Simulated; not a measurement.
`C=C(C=N)OC` + `C[SiH](S)S` → `CS[SiH](C)S` + `C=C(O)C=N`  (substitution at a C–O bond)

Calculated with an electronic-structure code (gas phase, PBE0-D4/def2-TZVP geometries, no zero-point term in ΔE). CCSD(T)/CBS is the MP2 limit (def2-TZVPP, def2-QZVPP) plus CCSD(T) − MP2 in def2-TZVPP, frozen cores. Functionals use def2-TZVPP. B3LYP here is the variant with VWN-RPA as its local correlation; programs differ in this. Each species was taken in one conformer, which may not be the lowest.

```json
{"level": "LDA (SPW92)", "ΔE (kJ/mol)": "-83.5", "difference from CCSD(T)/CBS": "-15.5"}
{"level": "PBE-D4", "ΔE (kJ/mol)": "-78.7", "difference from CCSD(T)/CBS": "-10.7"}
{"level": "revPBE-D4", "ΔE (kJ/mol)": "-77.3", "difference from CCSD(T)/CBS": "-9.3"}
{"level": "B3LYP-D4", "ΔE (kJ/mol)": "-67.7", "difference from CCSD(T)/CBS": "0.3"}
{"level": "BHLYP-D4", "ΔE (kJ/mol)": "-63.4", "difference from CCSD(T)/CBS": "4.6"}
{"level": "CAM-B3LYP-D4", "ΔE (kJ/mol)": "-64.0", "difference from CCSD(T)/CBS": "4.0"}
{"level": "ωB97X-V", "ΔE (kJ/mol)": "-64.5", "difference from CCSD(T)/CBS": "3.5"}
{"level": "PBE", "ΔE (kJ/mol)": "-77.2", "difference from CCSD(T)/CBS": "-9.2"}
{"level": "BLYP", "ΔE (kJ/mol)": "-66.4", "difference from CCSD(T)/CBS": "1.6"}
{"level": "PBE0", "ΔE (kJ/mol)": "-73.9", "difference from CCSD(T)/CBS": "-5.9"}
{"level": "B3LYP", "ΔE (kJ/mol)": "-65.0", "difference from CCSD(T)/CBS": "3.0"}
{"level": "BHLYP", "ΔE (kJ/mol)": "-60.5", "difference from CCSD(T)/CBS": "7.5"}
{"level": "LC-ωPBE", "ΔE (kJ/mol)": "-69.8", "difference from CCSD(T)/CBS": "-1.8"}
{"level": "MP2/def2-TZVPP", "ΔE (kJ/mol)": "-70.4", "difference from CCSD(T)/CBS": "-2.4"}
{"level": "CCSD(T)/def2-TZVPP", "ΔE (kJ/mol)": "-62.0", "difference from CCSD(T)/CBS": "6.0"}
{"level": "MP2/CBS(def2)", "ΔE (kJ/mol)": "-76.4", "difference from CCSD(T)/CBS": "-8.4"}
{"level": "CCSD(T)/CBS", "ΔE (kJ/mol)": "-68.0", "difference from CCSD(T)/CBS": "0"}
```

Largest T1 diagnostic among the species: 0.013.

From BLYP to BHLYP (50 % exact exchange), in def2-TZVPP and without D4, ΔE moves by +5.8 kJ/mol. In def2-TZVPP, CCSD(T) changes the Hartree–Fock value by −13.9 kJ/mol (the triples alone add −3.0 kJ/mol) and MP2 changes it by −22.2 kJ/mol. At CCSD(T), def2-SVP lies +16.2 kJ/mol from the extrapolated value and def2-TZVPP +6.0 kJ/mol.

CCSD(T)/CBS has its own doubt, a few kJ/mol and more with outer-core shells, so smaller differences from it don't rank the levels.

Wall times of runs on species here (10 to 13 atoms): revPBE-D4/def2-TZVPP single point (4 runs), 2.4 to 3.9 s each; LC-wPBE/def2-TZVPP single point (4 runs), 3.1 to 5 s each; CAM-B3LYP-D4/def2-TZVPP single point (4 runs), 3.8 to 7.5 s each; B3LYP-D4/def2-TZVPP single point (4 runs), 5.5 to 10 s each; PBE0-D4/def2-TZVP relaxation (4 runs), 27 to 50 s each; CCSD(T)/def2-TZVPP single point (4 runs), 2.8 to 8.5 min each. They ran on 2 to 4 threads of Arm Neoverse V1 or Arm Neoverse V2. The hosts were shared, and the program was a development build.
